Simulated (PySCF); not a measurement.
Compound: C₃H₁₁AlNO (charge -1).
Geometry (PBE0-D3(BJ)/def2-SVP, Å), atoms numbered from 1 in this order:
```xyz
17
C3H11AlNO angstrom
C      2.8499    0.2623   -0.9772
O      1.6326    0.4278   -0.3878
Al     0.6051   -0.8434    0.3396
N     -1.0754   -0.0300    0.4364
C     -1.3033    1.3490    0.1770
C     -2.2514   -0.7410    0.7875
H      3.1512    1.1623   -1.5619
H      3.6845    0.0842   -0.2546
H      2.8942   -0.5925   -1.6950
H      1.1877   -1.2814    1.8194
H      0.5596   -2.1762   -0.6330
H     -2.0412    1.5257   -0.6478
H     -0.3602    1.8348   -0.1197
H     -1.7127    1.9102    1.0570
H     -3.0503   -0.6962    0.0026
H     -2.7438   -0.3714    1.7245
H     -2.0336   -1.8122    0.9493
```

Computed with PBE0-D3(BJ)/def2-SVP geometry optimisation, gas phase (PySCF 2.14.0).

Q: Which atoms are bound to Al3, and at what distances?

A: 4 atoms: H10 1.650 Å, H11 1.651 Å, O2 1.789 Å, N4 1.869 Å. The nearest atom not counted as bound is C1, at 2.83 Å.

Q: List the angles at Al3.

A: 
```tsv
angle	degrees	distance of the outer atoms (Å)
N4–Al3–H10	112.7	2.93
N4–Al3–H11	110.9	2.90
O2–Al3–H10	110.5	2.83
O2–Al3–H11	110.5	2.83
H10–Al3–H11	108.9	2.69
O2–Al3–N4	103.2	2.87
```

Q: What is the shape at Al3?

A: Distorted tetrahedral: angles from 103.2° to 112.7°; τ4 = (360° − α − β)/141° = 0.97 with α and β the two widest (0 for a square, 1 for a tetrahedron).

Q: What are the other bond lengths?

A: C1–O2 1.363 Å; N4–C5, N4–C6 1.420 Å; C1–H7, C1–H8, C1–H9 1.117 Å; C5–H12 and 3 like bonds 1.121 Å; C5–H13, C6–H17 1.103 Å.

Q: Give some angles away from the centre.

A: C1–O2–Al3 127.1°, Al3–N4–C5 123.8°, C5–N4–C6 113.5°.

Q: What are the rotational constants (commonest isotopes, rigid rotor)?

A: A = 5779, B = 1474, C = 1233 MHz: an asymmetric top.

Point group: C1 (no symmetry element, even within 0.4 Å). Charge -1, singlet. The geometry's basis has no diffuse functions, a weakness for an anion. PBE0-D3(BJ)/def2-SVP frequencies: not computed here.

Time: 2.3 min. Hardware: one thread of an Arm Neoverse V1, on a shared host. That covers the optimisation of the geometry.

One conformer stands for the species.
